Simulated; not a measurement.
Reaction (ligand exchange at a Zn–C bond): `C[CH](F)[ZnH]` + CH₃NH₂ → `C[NH][ZnH]` + `CCF`

Program: an electronic-structure code. Geometries: PBE0-D4/def2-TZVP. ΔE: electronic, gas phase. CCSD(T)/CBS is the MP2 limit (def2-TZVPP, def2-QZVPP) plus CCSD(T) − MP2 in def2-TZVPP, frozen cores. Functionals use def2-TZVPP. B3LYP here is the variant with VWN-RPA as its local correlation; programs differ in this. Scalar relativity is left out up to krypton.

(1) Is it downhill or uphill in electronic energy at CCSD(T)/CBS, and by how much? (An estimate is asked.)

(2) What do these levels give: PBE-D4, r2SCAN-D4, PBE0-D4, B3LYP-D4, ωB97X-V, B2PLYP, r2SCAN, CCSD(T)/def2-TZVPP, HF/def2-QZVPP, SCS-MP2/def2-QZVPP, MP2/CBS(def2), CCSD/CBS(def2)? (Estimate.)

Largest T1 diagnostic among the species: 0.015.

Answers

(1) The program gave: Downhill: ΔE = -14.2 kcal/mol.

(2) Computed: PBE-D4 -12.3, r2SCAN-D4 -13.8, PBE0-D4 -13.1, B3LYP-D4 -13.4, ωB97X-V -13.8, B2PLYP -14.6, r2SCAN -13.9, CCSD(T)/def2-TZVPP -14.5, HF/def2-QZVPP -16.2, SCS-MP2/def2-QZVPP -15.5, MP2/CBS(def2) -15.3, CCSD/CBS(def2) -14.4 kcal/mol.

From PBE to PBE0 (25 % exact exchange), in def2-TZVPP and without D4, ΔE moves by −0.8 kcal/mol.

Wall-clock times of runs on species here (7 to 9 atoms): PBE-D4/def2-TZVPP single point (4 runs), 1.1 to 2.2 s each on 2 to 4 threads; PBE0-D4/def2-TZVP vibrational analysis (3 runs), 25 to 59 s each on 2 threads. They ran on AMD EPYC 7R43 or Intel Xeon Platinum 8581C (where recorded). Some hosts were shared, and the program was a development build.
